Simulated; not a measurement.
All-electron atom: the protactinium ion Pa30+ in [Kr] 4d10 4f14 5s1. Calculated with a radial shooting solver on a logarithmic mesh with Libxc functionals: non-relativistic Kohn-Sham, LDA (Slater exchange, Perdew-Wang correlation), spin-unpolarised, spherical densities, point nucleus; relativity is left out, which matters for an element this heavy.

Radial electron density D(r) = 4 pi r^2 rho(r):

r (bohr),D(r) (e/bohr)
0.0009576,5.254
0.001097,6.724
0.001267,8.695
0.001452,11.04
0.001663,13.94
0.001921,17.74
0.0022,22.13
0.002521,27.41
0.002888,33.66
0.003336,41.39
0.003821,49.76
0.004378,59.06
0.005056,69.71
0.005793,80.17
0.006637,90.51
0.007604,100.1
0.008781,108.6
0.01006,114.4
0.01153,117.4
0.01331,117.6
0.01525,115.3
0.01747,111.9
0.02002,109.3
0.02312,109.6
0.02649,114.8
0.03035,125.2
0.03505,140.3
0.04015,154.8
0.046,165.2
0.0527,167.8
0.06086,161.6
0.06973,151.2
0.07989,143.1
0.09226,143.2
0.1057,151.3
0.1211,160.2
0.1387,160.2
0.1602,145.4
0.1836,123.8
0.2103,107.2
0.2429,104.2
0.2783,111.1
0.3188,114.4
0.3653,103.9
0.4218,78.50
0.4833,50.39
0.5537,27.53
0.6395,12.70
0.7326,5.702
0.8394,2.430
0.9616,0.9192
1.111,0.2558
1.272,0.05478
1.458,0.007884
1.684,0.0006114

D(r) has 4 maxima, at r = 0.0125, 0.0515, 0.130, 0.311 bohr, and minima at 0.0213, 0.0859, 0.232 bohr, inside which lie 1.92, 11.47, 31.33 electrons.

Cost: the run behind this took 0.09 s of wall time on one thread (processor not recorded).
